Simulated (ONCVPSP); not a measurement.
## Building the ONCV potential for At (PBEsol, fully relativistic).

Input for ONCVPSP 4.0.1:

```
# ATOM AND REFERENCE CONFIGURATION
# atsym  z   nc   nv     iexc    psfile
  At 85.00   13    2  -116133      upf
#
#   n    l    f
    1    0    2.00
    2    0    2.00
    2    1    6.00
    3    0    2.00
    3    1    6.00
    3    2   10.00
    4    0    2.00
    4    1    6.00
    4    2   10.00
    4    3   14.00
    5    0    2.00
    5    1    6.00
    5    2   10.00
    6    0    2.00
    6    1    5.00
#
# PSEUDOPOTENTIAL AND OPTIMIZATION
# lmax
    1
#
#   l,   rc,      ep,       ncon, nbas, qcut
    0    1.35    0.00    4    7    4.80
    1    1.80    0.00    4    7    5.00
#
# LOCAL POTENTIAL
# lloc, lpopt,  rc(5),   dvloc0
    4    5    1.10    2.00
#
# VANDERBILT-KLEINMAN-BYLANDER PROJECTORs
# l, nproj, debl
    0    2    1.60
    1    2    3.10
#
# MODEL CORE CHARGE
# icmod, fcfact, rcfact
    2    0.45    1.10
#
# LOG DERIVATIVE ANALYSIS
# epsh1, epsh2, depsh
   -2.00    5.00    0.02
#
# OUTPUT GRID
# rlmax, drl
    6.00    0.01
#
# TEST CONFIGURATIONS
# ncnf
    4
# nvcnf
#   n    l    f
    2
    6    0    2.00
    6    1    4.00
#
    2
    6    0    2.00
    6    1    3.00
#
    2
    6    0    2.00
    6    1    2.00
#
    2
    6    0    1.00
    6    1    6.00
#
```

Command:

```bash
oncvpspr.x < At.dat > At.out
```

Output (shortened: citation, most of the input echo, consistency checks and plot data are left out):

```
ONCVPSP  (Optimized Norm-Conservinng Vanderbilt PSeudopotential)
relativistic version 4.0.1

#   n    l    f        energy (Ha)
    1    0    2.00    -3.5178735D+03
    2    0    2.00    -6.3713798D+02
    2    1    6.00    -5.1711639D+02    -6.1264207D+02
    3    0    2.00    -1.5541367D+02
    3    1    6.00    -1.2280637D+02    -1.4433963D+02
    3    2   10.00    -1.0028648D+02    -1.0481418D+02
    4    0    2.00    -3.6580344D+01
    4    1    6.00    -2.6346136D+01    -3.1727267D+01
    4    2   10.00    -1.7488210D+01    -1.8491330D+01
    4    3   14.00    -7.0102091D+00    -7.2488743D+00
    5    0    2.00    -6.8248974D+00
    5    1    6.00    -3.9916178D+00    -5.0907811D+00
    5    2   10.00    -1.3877048D+00    -1.5317739D+00
    6    0    2.00    -7.0910075D-01
    6    1    5.00    -2.1718926D-01    -3.2698073D-01

Reference configufation results
  iterations    24
  all-electron total energy (Ha)   -2.29216628D+04

Begin loop to  construct optimized pseudo wave functions
and semi-local pseudopoentials for all angular momenta

   Wellstate for l =  0  n =  7 kap= -1
     eigenvalue =   0.8909
     asymptotic potential =   1.3909
     half-point radius =  3.1746

Calculating optimized projector #   1

 for l=   0

    Fraction of norm inside rc  0.147488
    Optimizing pswf for qcut=   4.79 a_B^-1,  ecut=  11.49 Ha

optimize: ERROR ps0norm > uunorm, code will stop
```

The run stopped because the continuity conditions at rc already need more norm inside rc than the all-electron wave has, so norm conservation cannot be met.

The run took about 0.24 s on one core of a shared server CPU.
